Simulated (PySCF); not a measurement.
Isomers of C3H9NSi. Theory: PySCF, PBE0-D3(BJ)/def2-SVP geometry optimisation, gas phase. One conformer each; no zero-point energy, no entropy. No frequencies were run at this level. Point groups hold within 0.08 Å.

Question: Rank from lowest to highest electronic energy at this level (kcal/mol).
A. `[SiH3:1][NH:2][CH:3]1[CH2:4][CH2:5]1` with Si1–N2–C3–C4 137°
B. `CC(C)=N[SiH3]`
C. `[CH3:1][CH2:2]/[CH:3]=[N:4]\[SiH3:5]` with C1–C2–C3–N4 125°
D. `[CH2:1]1[CH2:2][NH:3][SiH2:4][CH2:5]1` with C5–C1–C2–N3 42°, C1–C2–N3–Si4 -27°, C2–N3–Si4–C5 5°, N3–Si4–C5–C1 18°
E. `[CH2:1]=[CH:2][CH2:3][NH:4][SiH3:5]` with C1–C2–C3–N4 -125°, C2–C3–N4–Si5 -145°

Answer: D (0.0), B (17.7), C (24.3), A (27.7), E (29.3).

As drawn, the lowest has an Si–C bond, which the highest lacks; the highest has a C=C bond outside aromatic rings, which the lowest lacks. Neighbours under 2.5 kcal/mol apart ([SiH3]NC1CC1 and C=CCN[SiH3]) can change places with a better method, another conformer or zero-point energy.

```json
{"SMILES": "C1CN[SiH2]C1", "E (Eh)": "-463.46034", "E rel (kcal/mol)": "0.0", "dipole (D)": "0.97", "point group": "C1", "A, B, C (MHz)": "5932, 4270, 2753"}
{"SMILES": "CC(C)=N[SiH3]", "E (Eh)": "-463.43213", "E rel (kcal/mol)": "17.7", "dipole (D)": "2.35", "point group": "near Cs", "A, B, C (MHz)": "7950, 2215, 1808"}
{"SMILES": "CC/C=N\\[SiH3]", "E (Eh)": "-463.42168", "E rel (kcal/mol)": "24.3", "dipole (D)": "2.22", "point group": "C1", "A, B, C (MHz)": "9868, 1785, 1648"}
{"SMILES": "[SiH3]NC1CC1", "E (Eh)": "-463.41614", "E rel (kcal/mol)": "27.7", "dipole (D)": "1.09", "point group": "C1", "A, B, C (MHz)": "10910, 2132, 1957"}
{"SMILES": "C=CCN[SiH3]", "E (Eh)": "-463.41362", "E rel (kcal/mol)": "29.3", "dipole (D)": "0.94", "point group": "C1", "A, B, C (MHz)": "19437, 1440, 1427"}
```

Run times: 5 timed runs behind this (PBE0-D3(BJ)/def2-SVP geometry optimisation; inputs of 14 atoms) needed 38 to 75 s of wall time each (median 55 s), on one thread of Arm Neoverse V1 or Arm Neoverse V2 (where recorded). Some hosts were shared, so the times are rough.
